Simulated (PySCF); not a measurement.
**How methods differ on the excitation energy of Rn⁺**

Rn⁺ [Xe] 4f14 5d10 6s2 6p5 (2P) → Rn⁺ [Xe] 4f14 5d10 6s1 6p6 (2S), as a difference of total energies. Computed with PySCF 2.14 in x2c-TZVPPall, with scalar relativity by spin-free X2C-1e. Correlated levels: valence: [Xe] 4f14 5d10 frozen. The calculations carry no spin-orbit coupling.

```csv
method,excitation energy (eV)
UHF,17.164
MP2 (valence),15.355
SCS-MP2 (valence),15.122
CCSD (valence),13.378
CCSD(T) (valence),12.456
```

Q: How much does correlation contribute at CCSD(T) (valence)?

A: 12.456 − (17.164) = -4.708 eV, measured against UHF.

A first-order spin-orbit estimate (lowest level to lowest level, LS coupling) adds 1.121 eV.

The coupled-cluster amplitudes are large for the upper state (T1 above 0.03 or a double amplitude above 0.15), so a single reference is strained.
